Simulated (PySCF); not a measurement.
C₂H₄ClFSi₂, SMILES F[SiH2]C#C[SiH2]Cl.

Geometry optimised at PBE0-D3(BJ)/def2-SVP. This is a generated structure with no PubChem entry under its InChIKey; it may be hypothetical.

Two levels are set side by side: TDA-PBE/def2-SVPD (PySCF) and TDA-CAM-B3LYP/def2-SVPD (PySCF). Vertical, same geometry. The lowest singlet is HOMO→LUMO 99 % with PBE and HOMO→LUMO 86 % with the other functional; states are paired by order. Differences are taken from unrounded values.

```tsv
quantity	TDA-CAM-B3LYP
lowest singlet excitation (eV)	5.17
lowest triplet excitation (TDA) (eV)	4.41
first bright state (f over 0.05) (eV)	7.93
its oscillator strength	0.26
```

Question: What does TDA-PBE give, and how far is it from TDA-CAM-B3LYP? (The exact figures need the calculation; the answer reports its results.)

Answer: 
```csv
quantity,TDA-PBE,TDA-PBE minus TDA-CAM-B3LYP
lowest singlet excitation (eV),4.84,-0.33
lowest triplet excitation (TDA) (eV),4.35,-0.06
first bright state (f over 0.05) (eV),6.79,-1.14
its oscillator strength,0.21,-0.05
```

A lower first singlet is the usual sign of a functional without exact exchange. Differences between two approximate levels are no errors against the true value.

Rough cost on one machine, each run with all the roots and properties that it gave: TDA-CAM-B3LYP against TDA-PBE about 4 times.
